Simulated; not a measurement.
Task: The mean radii <r> (bohr) of the occupied orbitals of an atom or ion are listed with their occupations. All-electron calculation, scalar-relativistic Kohn-Sham, exchange-only LDA, spin-polarised, spherical densities, point nucleus. Program: a radial shooting solver on a logarithmic mesh with Libxc functionals.

orbital  occ.      <r>
1s          2  0.01133

Name the element and its charge. Open shells, if any, are filled with parallel spins first.

Result: Z = 103, lawrencium, charge +101: Lr101+ in [He]. The 1s radius gives Z: for a bare nucleus <r> = (2 gamma + 1)/(2Z) with gamma = sqrt(1 - (Z/c)^2), 0.01126 bohr for Z = 103, and screening makes it slightly larger (0.01133 here). The occupations add up to 2, and the charge is Z minus that.

Timing: the run behind this took 0.04 s (wall time) on one thread (processor not recorded).
